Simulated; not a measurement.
No3+, 99 electrons, occupied as [Xe] 4f14 5d10 5f13 6p6 7p2 (not the ground configuration).

Method: scalar-relativistic Kohn-Sham, PBE, spin-polarised, spherical densities, point nucleus; open shells are filled with parallel spins first (spin-orbit coupling, left out, can overturn this in heavy ions); computed with a radial shooting solver on a logarithmic mesh with Libxc functionals.

Energy parts (eV):
| part | energy |
|---|---|
| total | -995520.92 |
| kinetic | 1239087.97 |
| electron-nucleus | -2579266.05 |
| Hartree | 360175.66 |
| exchange-correlation | -15518.50 |

Orbitals (lengths in bohr, moments of r in powers of bohr; r(max) is where P^2 peaks; r(90%) holds 90 % of the orbital's charge):
\begin{tabular}{lrrrrr}
orbital & occ. & eigenvalue (eV) & r(max) & r(90%) & <r> \\ \hline
1s up & 1 & -150525.3 & 0.006595 & 0.0217 & 0.01157 \\
1s down & 1 & -150525.3 & 0.006595 & 0.0217 & 0.01157 \\
2s up & 1 & -29364.29 & 0.04071 & 0.0763 & 0.04856 \\
2s down & 1 & -29364.28 & 0.04071 & 0.0763 & 0.04856 \\
2p up & 3 & -23302.64 & 0.03613 & 0.0770 & 0.04692 \\
2p down & 3 & -23302.62 & 0.03613 & 0.0770 & 0.04692 \\
3s up & 1 & -7680.993 & 0.1163 & 0.185 & 0.1258 \\
3s down & 1 & -7680.816 & 0.1163 & 0.185 & 0.1258 \\
3p up & 3 & -6039.435 & 0.1221 & 0.199 & 0.1329 \\
3p down & 3 & -6039.244 & 0.1221 & 0.199 & 0.1329 \\
3d up & 5 & -4855.925 & 0.1004 & 0.188 & 0.1216 \\
3d down & 5 & -4855.771 & 0.1004 & 0.188 & 0.1216 \\
4s up & 1 & -2102.225 & 0.2580 & 0.385 & 0.2698 \\
4s down & 1 & -2102.101 & 0.2580 & 0.385 & 0.2698 \\
4p up & 3 & -1569.492 & 0.2815 & 0.426 & 0.2959 \\
4p down & 3 & -1569.388 & 0.2816 & 0.426 & 0.2959 \\
4d up & 5 & -1118.385 & 0.2840 & 0.450 & 0.3056 \\
4d down & 5 & -1118.267 & 0.2840 & 0.450 & 0.3056 \\
4f up & 7 & -668.0808 & 0.2421 & 0.451 & 0.2945 \\
4f down & 7 & -667.9037 & 0.2421 & 0.451 & 0.2945 \\
5s up & 1 & -523.0937 & 0.5228 & 0.767 & 0.5447 \\
5s down & 1 & -522.5810 & 0.5227 & 0.767 & 0.5445 \\
5p up & 3 & -351.6025 & 0.5885 & 0.881 & 0.6209 \\
5p down & 3 & -350.9675 & 0.5884 & 0.881 & 0.6207 \\
5d up & 5 & -195.5640 & 0.6542 & 1.03 & 0.7138 \\
5d down & 5 & -194.8375 & 0.6540 & 1.03 & 0.7135 \\
6s up & 0 & -109.7165 & 1.082 & 1.65 & 1.169 \\
6s down & 0 & -108.9861 & 1.083 & 1.65 & 1.170 \\
6p up & 3 & -67.6302 & 1.305 & 2.06 & 1.443 \\
6p down & 3 & -67.0179 & 1.307 & 2.06 & 1.443 \\
5f up & 7 & -52.7843 & 0.7765 & 1.50 & 0.9661 \\
5f down & 6 & -52.0192 & 0.7760 & 1.50 & 0.9667 \\
6d up & 0 & -32.5224 & 1.735 & 3.01 & 2.038 \\
6d down & 0 & -31.7745 & 1.728 & 2.94 & 2.005 \\
7p up & 2 & -22.6767 & 3.117 & 4.62 & 3.308 \\
\end{tabular}

The highest occupied level is 7p up at -22.677 eV. The configuration is held as typed, so some empty levels lie below it. Summed over all electrons, <r^2> = 65.18 bohr^2, which gives a Langevin (diamagnetic) susceptibility term of -51.6 x 10^-6 cm^3/mol.

Time and hardware: the run behind this took 0.5 s on one thread (processor not recorded).
